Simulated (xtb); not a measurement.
xtb input (GFN2-xTB):

```bash
xtb mol.xyz --gfn 2 --ohess tight --chrg 0 --uhf 0
```
mol.xyz:
```
8

C     -1.47261967     0.00212988     0.03730218
C      0.04345755    -0.01197771     0.00430969
F      0.58904858    -0.13946275     1.21434597
F      0.47541256    -1.00825101    -0.79226260
F      0.50538382     1.13734541    -0.54045005
H     -1.77559958    -0.95655551     0.43584299
H     -1.84578702     0.79740344     0.66548743
H     -1.85764230     0.12179188    -0.96717917
```

Output:

```
-----------------------------------------------------------
     |                   =====================                   |
     |                           x T B                           |
     |                   =====================                   |
     |                         S. Grimme                         |
     |          Mulliken Center for Theoretical Chemistry        |
     |                    University of Bonn                     |
      -----------------------------------------------------------

   xtb is free software: you can redistribute it and/or modify it under
   the terms of the GNU Lesser General Public License as published by
   the Free Software Foundation, either version 3 of the License, or
   (at your option) any later version.

   xtb is distributed in the hope that it will be useful,
   but WITHOUT ANY WARRANTY; without even the implied warranty of
   MERCHANTABILITY or FITNESS FOR A PARTICULAR PURPOSE.  See the
   GNU Lesser General Public License for more details.

   Cite this work as:
   * C. Bannwarth, E. Caldeweyher, S. Ehlert, A. Hansen, P. Pracht,
     J. Seibert, S. Spicher, S. Grimme, WIREs Comput. Mol. Sci., 2020, 11,
     e01493. DOI: 10.1002/wcms.1493

   for GFN2-xTB:
   * C. Bannwarth, S. Ehlert and S. Grimme., J. Chem. Theory Comput., 2019,
     15, 1652-1671. DOI: 10.1021/acs.jctc.8b01176
   for GFN1-xTB:
   * S. Grimme, C. Bannwarth, P. Shushkov, J. Chem. Theory Comput., 2017,
     13, 1989-2009. DOI: 10.1021/acs.jctc.7b00118
   for GFN0-xTB:
   * P. Pracht, E. Caldeweyher, S. Ehlert, S. Grimme, ChemRxiv, 2019, preprint.
     DOI: 10.26434/chemrxiv.8326202.v1
   for GFN-FF:
   * S. Spicher and S. Grimme, Angew. Chem. Int. Ed., 2020, 59, 15665-15673.
     DOI: 10.1002/anie.202004239

   for ALPB and GBSA implicit solvation:
   * S. Ehlert, M. Stahn, S. Spicher, S. Grimme, J. Chem. Theory Comput.,
     2021, 17, 4250-4261. DOI: 10.1021/acs.jctc.1c00471

   for ddCOSMO and CPCM-X implicit solvation:
   * M. Stahn, S. Ehlert, S. Grimme, J. Phys. Chem. A,
     2023, XX, XXXX-XXXX. DOI: 10.1021/acs.jpca.3c04382

   for DFT-D4:
   * E. Caldeweyher, C. Bannwarth and S. Grimme, J. Chem. Phys., 2017,
     147, 034112. DOI: 10.1063/1.4993215
   * E. Caldeweyher, S. Ehlert, A. Hansen, H. Neugebauer, S. Spicher,
     C. Bannwarth and S. Grimme, J. Chem. Phys., 2019, 150, 154122.
     DOI: 10.1063/1.5090222
   * E. Caldeweyher, J.-M. Mewes, S. Ehlert and S. Grimme, Phys. Chem. Chem. Phys.
     2020, 22, 8499-8512. DOI: 10.1039/D0CP00502A

   for sTDA-xTB:
   * S. Grimme and C. Bannwarth, J. Chem. Phys., 2016, 145, 054103.
     DOI: 10.1063/1.4959605

   in the mass-spec context:
   * V. Asgeirsson, C. Bauer and S. Grimme, Chem. Sci., 2017, 8, 4879.
[...]

 * 7 selected distances

     #   Z          #   Z                                           value/Å
     1   6 C        2   6 C                                       1.5076248 (max)
     2   6 C        3   9 F                                       1.3421447
     2   6 C        4   9 F                                       1.3419987
     2   6 C        5   9 F                                       1.3420286
     1   6 C        6   1 H                                       1.0867074
     1   6 C        7   1 H                                       1.0867210
     1   6 C        8   1 H                                       1.0866966 (min)

 * 3 distinct bonds (by element types)

   Z      Z             #   av. dist./Å        max./Å        min./Å
Refinement of some symmetry elements was terminated before convergence was reached.
Some symmetry elements may remain unidentified.
Molecule has the following symmetry elements: (C3) 3*(sigma)
It seems to be the C3v point group
   1 H    6 C           3     1.0867083     1.0867210     1.0866966
   6 C    6 C           1     1.5076248     1.5076248     1.5076248
   6 C    9 F           3     1.3420573     1.3421447     1.3419987

           -------------------------------------------------
          |               Frequency Printout                |
           -------------------------------------------------
 projected vibrational frequencies (cm⁻¹)
eigval :       -0.00    -0.00    -0.00    -0.00     0.00     0.00
eigval :      161.94   333.74   333.81   477.67   477.67   547.34
eigval :      812.81   931.60   931.76  1141.01  1141.20  1199.92
eigval :     1378.18  1438.95  1439.00  3056.72  3061.81  3061.98
 reduced masses (amu)
   1: 12.98   2: 16.82   3: 16.71   4: 15.29   5: 17.55   6: 17.12   7:  1.64   8: 14.13
   9: 14.13  10: 16.84  11: 16.84  12: 15.28  13: 15.56  14:  8.98  15:  8.98  16:  9.67
  17:  9.68  18: 11.78  19:  3.82  20:  1.56  21:  1.56  22:  1.24  23:  1.97  24:  1.97
 IR intensities (km·mol⁻¹)
   1:  3.00   2:  1.29   3:  0.02   4:  2.03   5:  0.98   6:  1.04   7:  0.00   8:  1.18
   9:  1.20  10:  8.68  11:  8.69  12: 49.01  13:  8.70  14: 75.25  15: 75.01  16:282.28
  17:282.35  18:187.93  19: 60.72  20:  7.85  21:  7.95  22:  0.02  23:  1.31  24:  1.31
 Raman intensities (Ä⁴*amu⁻¹)
   1:  0.00   2:  0.00   3:  0.00   4:  0.00   5:  0.00   6:  0.00   7:  0.00   8:  0.00
   9:  0.00  10:  0.00  11:  0.00  12:  0.00  13:  0.00  14:  0.00  15:  0.00  16:  0.00
  17:  0.00  18:  0.00  19:  0.00  20:  0.00  21:  0.00  22:  0.00  23:  0.00  24:  0.00
 output can be read by thermo (or use thermo option).
 writing <g98.out> molden fake output.
 recommended (thermochemical) frequency scaling factor: 1.0
           -------------------------------------------------
          |             Thermodynamic Functions             |
           -------------------------------------------------

c3v symmetry found (for desy threshold:  0.10E+00) used in thermo

          ...................................................
          :                      SETUP                      :
          :.................................................:
          :  # frequencies                          18      :
          :  # imaginary freq.                       0      :
          :  linear?                             false      :
          :  only rotor calc.                    false      :
          :  symmetry                              c3v      :
          :  rotational number                       3      :
          :  scaling factor                  1.0000000      :
          :  rotor cutoff                   50.0000000 cm⁻¹ :
          :  imag. cutoff                  -20.0000000 cm⁻¹ :
          :.................................................:

    mode    ω/cm⁻¹     T·S(HO)/kcal·mol⁻¹    T·S(FR)/kcal·mol⁻¹   T·S(vib)
   ------------------------------------------------------------------------
       1    161.94    -0.75343 ( 99.10%)    -0.70809 (  0.90%)    -0.75302
   ------------------------------------------------------------------------

   temp. (K)  partition function   enthalpy   heat capacity  entropy
                                   cal/mol     cal/K/mol   cal/K/mol   J/K/mol
 298.15  VIB   4.05                 1447.223     11.386      7.633
         ROT  0.238E+05              888.752      2.981     23.004
         INT  0.962E+05             2335.975     14.366     30.636
         TR   0.745E+27             1481.254      4.968     39.182
         TOT                        3817.2290    19.3346    69.8182   292.1193

       T/K    H(0)-H(T)+PV         H(T)/Eh          T*S/Eh         G(T)/Eh
   ------------------------------------------------------------------------
    298.15    0.608314E-02    0.560367E-01    0.331729E-01    0.228639E-01
   ------------------------------------------------------------------------

         :::::::::::::::::::::::::::::::::::::::::::::::::::::
         ::                  THERMODYNAMIC                  ::
         :::::::::::::::::::::::::::::::::::::::::::::::::::::
Note: The following floating-point exceptions are signalling: IEEE_DENORMAL
normal termination of xtb
         :: total free energy         -20.000065861682 Eh   ::
         ::.................................................::
         :: total energy              -20.022929725628 Eh   ::
         :: zero point energy           0.049953595946 Eh   ::
         :: G(RRHO) w/o ZPVE           -0.027089732000 Eh   ::
         :: G(RRHO) contrib.            0.022863863946 Eh   ::
         :::::::::::::::::::::::::::::::::::::::::::::::::::::

optimized geometry written to: xtbopt.xyz

           -------------------------------------------------
          | TOTAL ENERGY              -20.022929725628 Eh   |
          | TOTAL ENTHALPY            -19.966892988059 Eh   |
          | TOTAL FREE ENERGY         -20.000065861682 Eh   |
          | GRADIENT NORM               0.000106994619 Eh/α |
          | HOMO-LUMO GAP              14.676375391996 eV   |
           -------------------------------------------------

------------------------------------------------------------------------
------------------------------------------------------------------------
 total:
 SCF:
 ANC optimizer:
 analytical hessian:
```
